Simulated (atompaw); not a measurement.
PBE PAW (atompaw) dataset for hydrogen, scalar-relativistic all-electron reference.

Input for atompaw 4.2.0.5:

```
H 1
GGA-PBE scalarrelativistic loggrid 1500 logderivrange -2 5 176
1 0 0 0 0 0
1 0 1
0 0 0
v
1
1.40 1.20 1.25 1.10
y
0.4
n
y
0.2
y
0.9
n
custom rrkj gramschmidtortho sinc
2 0.5 ultrasoft
1.40
1.40
1.40
1.40
PWSCFOUT
UPFDX 0.0125d0 UPFXMIN -7.d0 UPFZMESH 1.d0
END
```

Command:

```bash
atompaw < H.input > H.log
```

Resulting log (summary file):

```
Completed calculations for H (AE)

 Exchange-correlation type: GGA, Perdew-Burke-Ernzerhof

 Radial integration grid is logarithmic
 r0 =   6.3033849E-03 h =   6.3033849E-03   n =      1500 rmax =   8.0000000E+01

 Scalar relativistic calculation

 AEatom converged in  19 iterations
   nz     =   1.00
   delta  =       3.489477970278E-18

 All Electron Orbital energies:
  n  l      occupancy      energy
  1  0      1.0000000E+00 -4.7720390E-01

 Total energy
   Total                    :       -0.91786924245381

 ---
 Completed calculations for H (SC)

 Exchange-correlation type: GGA, Perdew-Burke-Ernzerhof

 Radial integration grid is logarithmic
 r0 =   6.3033849E-03 h =   6.3033849E-03   n =      1500 rmax =   8.0000000E+01

 Scalar relativistic calculation

 SCatom converged in   1 iterations
   nz     =   1.00
   delta  =       3.609819067908E-20

 Valence Electron Orbital energies:
  n  l      occupancy      energy
   1  0      1.0000000E+00 -4.7720390E-01

 Total energy
   Total                    :       -0.91786924245381
   Valence                  :       -0.91786924245381

 PAW parameters:
       lmax =            1
         rc =    1.4009441833267322
        irc =          859
   rc_shape =    1.1957738572326919
    rc_vloc =    1.2500015102881010
    rc_core =    1.0942396291155736
   Vloc: Non norm-conserving form with l= 2;e=   5.0000E-01
   Projector type: RRKJ pseudization + Gram-Schmidt ortho.
   Sinc^2 compensation charge shape zeroed at   1.1958E+00

 Number of basis functions     4
 No.   n  nodes  l      Energy         Cp coeff         Occ
  1    1    0    0   -0.4772039E+00  0.1000000E+01  0.1000000E+01
  2  999    1    0    0.4000000E+00 -0.5264640E-02  0.0000000E+00
  3  999    0    1    0.2000000E+00  0.1000000E+01  0.0000000E+00
  4  999    1    1    0.9000000E+00 -0.1089264E-01  0.0000000E+00

 Eigenvalues of overlap operator (in the basis of projectors):
    1        8.11080054E-02
    2        1.11578388E+00
    3        5.04354751E+00
    4        1.29802052E+02

 Orbital leakage outside PAW augmentation regions
   orb  is_core?  %out_of_sphere
   1 0    F          51.39

 Summary of PAW energies
   Total valence energy     :     -0.91787163859780
   Smooth energy            :      0.75138408809296
   One center               :     -1.66925572669076
   Smooth kinetic           :      0.75386802522554
   Vloc energy              :      0.01467351644903
   Smooth exch-corr         :     -0.46427385307187
   One-center xc            :     -0.03845593593524
```

The run took about 0.24 s on one core of a shared server CPU.
